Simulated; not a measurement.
Basis sets compared for fac-V(acnac)3 (C₁₅H₂₄N₃O₃V). Charge 0, multiplicity 3. Geometry PBE-D4/def2-SVP. The program on 2 threads of AMD EPYC 7R13 on a shared host and a share (18 GiB) of an NVIDIA H100 80GB HBM3; times are rough, and most runs start from earlier orbitals.

```xyz
46

V     0.0877    0.2685   -0.0176
O    -0.5617    1.3993    1.4538
C    -1.7260    1.9431    1.5960
C    -2.0796    2.3403    3.0102
C    -2.6134    2.1963    0.5408
C    -2.2848    1.9891   -0.8348
C    -3.1755    2.6241   -1.8801
N    -1.2057    1.3147   -1.1996
H    -3.0814    2.8020    3.0892
H    -2.0350    1.4455    3.6654
H    -1.3189    3.0501    3.3961
H    -3.5571    2.7109    0.7696
H    -4.2463    2.4949   -1.6237
H    -3.0002    2.1924   -2.8854
H    -2.9886    3.7178   -1.9365
H    -1.0326    1.3354   -2.2127
O     1.2518   -0.7622    1.1881
C     1.0534   -1.8736    1.8061
C     2.2154   -2.3687    2.6371
C    -0.1456   -2.6131    1.7473
C    -1.2968   -2.2179    1.0214
C    -2.5382   -3.0818    1.0869
N    -1.3350   -1.1050    0.2844
H     2.0070   -3.3333    3.1365
H     3.1120   -2.4769    1.9920
H     2.4707   -1.6095    3.4054
H    -0.2013   -3.5481    2.3212
H    -2.4006   -3.9633    1.7403
H    -2.8202   -3.4417    0.0741
H    -3.3985   -2.4947    1.4735
H    -2.2493   -0.9459   -0.1598
O     1.6089    1.4975   -0.4288
C     2.7129    1.2816   -1.0396
C     3.7855    2.3315   -0.8545
C     2.9432    0.1707   -1.8825
C     1.9460   -0.7780   -2.2089
C     2.2484   -1.8260   -3.2593
N     0.7398   -0.7782   -1.6414
H     4.6962    2.1254   -1.4471
H     3.3826    3.3265   -1.1345
H     4.0568    2.3922    0.2197
H     3.9139    0.0952   -2.3904
H     3.2822   -1.7485   -3.6438
H     1.5515   -1.7275   -4.1188
H     2.1067   -2.8444   -2.8398
H     0.1198   -1.5068   -2.0155
```

The 6-31G sets use Cartesian d functions. Single mean-field runs in def2-SVP, def2-TZVP are fitted with def2-universal-jkfit.

Binding counts from free atoms (V quartet, O triplet, C triplet, N quartet, H doublet) in the same basis, without a counterpoise term.

```json
{"level": "HF/6-31G", "functions": "266", "energy (Eh)": "-1912.5668", "HOMO (eV)": "-7.60", "LUMO (eV)": "3.05", "binding per atom (eV)": "3.05", "wall time": "5.5 s"}
{"level": "PBE-D4/def2-SVP", "functions": "445", "energy (Eh)": "-1918.0092", "HOMO (eV)": "-2.99", "LUMO (eV)": "-2.48", "binding per atom (eV)": "–", "wall time": "7 s"}
{"level": "PBE0-D4/def2-SVP", "functions": "445", "energy (Eh)": "-1918.0779", "HOMO (eV)": "-4.90", "LUMO (eV)": "-1.15", "binding per atom (eV)": "4.67", "wall time": "9.1 s"}
```

Problem. Estimate the rows for HF/def2-TZVP, PBE-D4/def2-TZVP (with forces), PBE0-D4/def2-TZVP.

Solution. 
```tsv
level	functions	energy (Eh)	HOMO (eV)	LUMO (eV)	binding per atom (eV)	wall time
HF/def2-TZVP	840	-1913.3822	-7.85	2.76	3.24	19 s
PBE-D4/def2-TZVP (with forces)	840	-1919.1973	-3.13	-2.62	–	11 s
PBE0-D4/def2-TZVP	840	-1919.2517	-4.96	-1.21	–	15 s
```
